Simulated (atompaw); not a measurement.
## Building the PAW (atompaw) potential for Cu (Z = 29) (PBEsol, scalar-relativistic).

atompaw 4.2.0.5 input, output lines left out:

```
Cu 29
GGA-PBESOL scalarrelativistic loggrid 1500 logderivrange -7 5 301
4 4 3 0 0 0
4 0 0.75
4 1 0
0 0 0
c
c
c
v
c
v
v
v
2
2.10 1.60 1.65 1.05
y
0.35
n
n
y
0.4
n
custom polynom2 7 10 vanderbiltortho besselshape
bessel
2.10
2.10
1.15
2.10
1.65
1.65
```

All-electron outer shells of the reference configuration (PBEsol, scalar-relativistic, ld1.x):

```
shell  level (eV)  outermost node (bohr)  outermost maximum (bohr)
   2p     -918.35                      –                      0.16
   3s     -116.38                   0.29                      0.61
   3p      -73.98                   0.26                      0.62
   3d       -7.04                      –                      0.60
   4s       -6.30                   0.89                      2.24
   4p       -1.92                   0.97                      3.26
```

(1) Estimate the cutoffs (Ry, on a coarse ladder) from which the occupation-weighted sum of valence levels, in a spherical-Bessel basis at the reference potential, stays within 10 and 1 mRy of its value at 400 Ry.

(2) What does a ghost test show?

(3) Is the overlap operator S = 1 + Σ q|β⟩⟨β| positive definite (Bessel basis up to 400 Ry)?

(4) Which valence shell sets the plane-wave cutoff?

Results:

(1) over 300 Ry and over 300 Ry.

(2) No extra level below or beside the all-electron valence levels (s, p, d, f tested).

(3) Yes: its lowest eigenvalue is 0.13 (s channel).

(4) 3p: its level needs over 300 Ry to come within 1 mRy, against 70 Ry for 3d.

Timing: the atompaw run behind this needed 4 s of wall time on one thread (processor not recorded).
